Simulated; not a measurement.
C₁₀H₁₁BOs, relaxed as a singlet with RKS r2SCAN-D4/def2-SVP, starting from the GFN2-xTB geometry. Force threshold 0.03 eV/Å.

In the def2 sets Os takes a core potential; there is no spin–orbit coupling.

Start:

```xyz
23

Os    0.3269    0.1244    0.0326
C     2.1883    0.7690    1.1314
C     1.9398   -0.6008    1.4348
C     0.6864   -0.6829    2.1009
C     0.1612    0.6380    2.2160
C     1.0910    1.5341    1.6213
H     3.1105    1.1700    0.7367
H     2.6394   -1.4125    1.3003
H     0.2707   -1.5674    2.5607
H    -0.7181    0.9191    2.7766
H     1.0383    2.6123    1.6525
C    -1.5485   -0.5113   -1.0821
B    -2.8715   -1.0649   -0.5595
C    -0.4078   -1.2692   -1.5495
C     0.5249   -0.3907   -2.1521
C     0.0109    0.9376   -2.0452
C    -1.2359    0.8702   -1.3776
H    -3.7504   -0.3357   -0.3013
H    -3.0196   -2.2213   -0.4498
H    -0.3585   -2.3487   -1.5788
H     1.4058   -0.6803   -2.7079
H     0.4395    1.8160   -2.5069
H    -1.9236    1.6950   -1.2531
```

Task: Estimate the energy that the relaxation releases and the steps that it takes.

Result: 60.6 kJ/mol, in 11 steps; 47 s on 2 threads of AMD EPYC 7R13 on a shared host and a share (18 GiB) of an NVIDIA H100 80GB HBM3. No frequencies were taken in this run, so the end may be a saddle point.

Task: Does the start keep its bonding and symmetry?

Result: Bonds formed: Os1–B13 (atoms count from 1).

Task: Predict the relaxed structure.

Result: 
Cartesian coordinates in Å:
```
Os 0.1753 0.0727 -0.0726
C 1.9614 0.6924 1.0948
C 1.7012 -0.6958 1.3483
C 0.4004 -0.7979 1.9397
C -0.1390 0.5368 2.0606
C 0.8310 1.4542 1.5428
H 2.8621 1.0987 0.6341
H 2.3730 -1.5251 1.1270
H -0.0888 -1.7167 2.2610
H -1.1063 0.7992 2.4877
H 0.7280 2.5382 1.4936
C -1.5246 -0.4825 -1.2880
B -2.2772 -0.8696 -0.0122
C -0.3673 -1.2538 -1.7224
C 0.6338 -0.3556 -2.2067
C 0.1208 0.9834 -2.1019
C -1.1970 0.9123 -1.5530
H -2.9979 -0.0594 0.5301
H -2.2451 -2.0162 0.3806
H -0.2752 -2.3379 -1.6495
H 1.6209 -0.6287 -2.5814
H 0.6557 1.8911 -2.3839
H -1.8451 1.7602 -1.3287
```
Bond lengths: 10 × C–C 1.43 to 1.46 Å; 10 × C–Os 2.16 to 2.22 Å; 1 × B–Os 2.63 Å; 1 × B–C 1.53 Å; 9 × C–H 1.09 Å; 2 × B–H 1.21 Å.
